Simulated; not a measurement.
Values are calculated unless marked as measured or tabulated.
Question: Neutral roentgenium, [Rn] 5f14 6d10 7s1. Level of theory: non-relativistic Kohn-Sham, exchange-only PBE, spin-polarised, spherical densities, point nucleus (a radial shooting solver on a logarithmic mesh with Libxc functionals). Every spin shell is full or empty, so the densities are truly spherical. Functionals are evaluated on that one density, not self-consistently. Rank these orbital-free kinetic functionals by their error against the exact value of the orbitals, and give that value: Thomas-Fermi, von Weizsacker, TF + vW, TF + vW/9, TF + vW/5, LC94, APBEK, revAPBEK, Perdew 92, Thakkar, Pearson, LKT, PG1, DePristo-Kress, Ernzerhof.

Answer: Exact: 40074.2 hartree. From best to worst, with 100 (|E| - |E exact|)/|E exact| (equal figures are ties): LC94 +0.04, APBEK +0.05, revAPBEK +0.17, DePristo-Kress -0.20, Ernzerhof -0.45, Perdew 92 -0.61, TF + vW/9 -0.62, Pearson -0.74, Thakkar -0.86, TF + vW/5 +2.20, Thomas-Fermi -4.14, PG1 +10.94, LKT +14.08, TF + vW +27.55, von Weizsacker -68.31.

Run time: the run behind this took 0.54 s of wall time on one thread (processor not recorded).
